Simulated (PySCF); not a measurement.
Members of one series of related molecules.

All values: wB97X-D/def2-SVPD (PySCF) at GFN2-xTB geometries, gas phase, one conformer each. Core orbitals are frozen in the response; Δα² is half the sum of the squared differences of the principal polarisabilities.

(1) Rank by polarisability anisotropy Δα, lowest first.
A. `[CH2:1]=[CH:2][c:3]1[o:4][c:5]([CH3:6])[cH:7][p:8]1` with C1–C2–C3–O4 -179°
B. `Cc1cpc(C#N)o1`
C. `Cc1cpc(C(F)(F)F)o1`
D. `[CH3:1][O:2][c:3]1[o:4][c:5]([CH3:6])[cH:7][p:8]1` with C1–O2–C3–O4 180°

(2) Rank by dipole moment, highest first.
A. `Cc1cpc(C(F)(F)F)o1`
B. `[CH2:1]=[CH:2][c:3]1[o:4][c:5]([CH3:6])[cH:7][p:8]1` with C1–C2–C3–O4 -179°
C. `[CH3:1][O:2][c:3]1[o:4][c:5]([CH3:6])[cH:7][p:8]1` with C1–O2–C3–O4 180°
D. `CC1=CP=C(C#N)O1`

Answers

(1) C (5.63 Å³), D (6.80 Å³), B (8.59 Å³), A (10.58 Å³).

(2) D (5.81 D), A (4.23 D), B (1.75 D), C (0.42 D).

All values together:

```json
{"SMILES": "Cc1cpc(C(F)(F)F)o1", "change": "parent", "formula": "C5H4F3OP", "μ (D)": "4.23", "HOMO (eV)": "-9.06", "LUMO (eV)": "-0.01", "α (Å³)": "12.77", "Δα (Å³)": "5.63", "electrons": "84", "α per electron (Å³)": "0.152"}
{"SMILES": "Cc1cpc(C#N)o1", "change": "CF3 replaced by CN", "formula": "C5H4NOP", "μ (D)": "5.81", "HOMO (eV)": "-8.96", "LUMO (eV)": "-0.60", "α (Å³)": "13.50", "Δα (Å³)": "8.59", "electrons": "64", "α per electron (Å³)": "0.211"}
{"SMILES": "COc1oc(C)cp1", "change": "CF3 replaced by OCH3", "formula": "C5H7O2P", "μ (D)": "0.42", "HOMO (eV)": "-7.71", "LUMO (eV)": "1.46", "α (Å³)": "13.37", "Δα (Å³)": "6.80", "electrons": "68", "α per electron (Å³)": "0.197"}
{"SMILES": "C=Cc1oc(C)cp1", "change": "CF3 replaced by vinyl", "formula": "C6H7OP", "μ (D)": "1.75", "HOMO (eV)": "-7.68", "LUMO (eV)": "0.09", "α (Å³)": "15.24", "Δα (Å³)": "10.58", "electrons": "66", "α per electron (Å³)": "0.231"}
```

Conformers: `[CH3:1][O:2][c:3]1[o:4][c:5]([CH3:6])[cH:7][p:8]1` with C1–O2–C3–O4 180°; `[CH2:1]=[CH:2][c:3]1[o:4][c:5]([CH3:6])[cH:7][p:8]1` with C1–C2–C3–O4 -179°.

Question: Give the shifts from the parent, `Cc1cpc(C(F)(F)F)o1`.

Answer: 
```csv
SMILES,change in μ (D),change in HOMO (eV),change in LUMO (eV),change in mean α (Å³)
Cc1cpc(C#N)o1,+1.58,+0.10,-0.59,+0.73
COc1oc(C)cp1,-3.81,+1.35,+1.47,+0.60
C=Cc1oc(C)cp1,-2.48,+1.38,+0.10,+2.47
```

Cost: 4 timed runs behind this (TDDFT wB97X-D/def2-SVPD; inputs of 12 to 15 atoms) took 38 s to 2.7 min of wall time each, on one thread of Arm Neoverse V1 or Intel Xeon Platinum 8488C (where recorded). Some hosts were shared with other jobs.
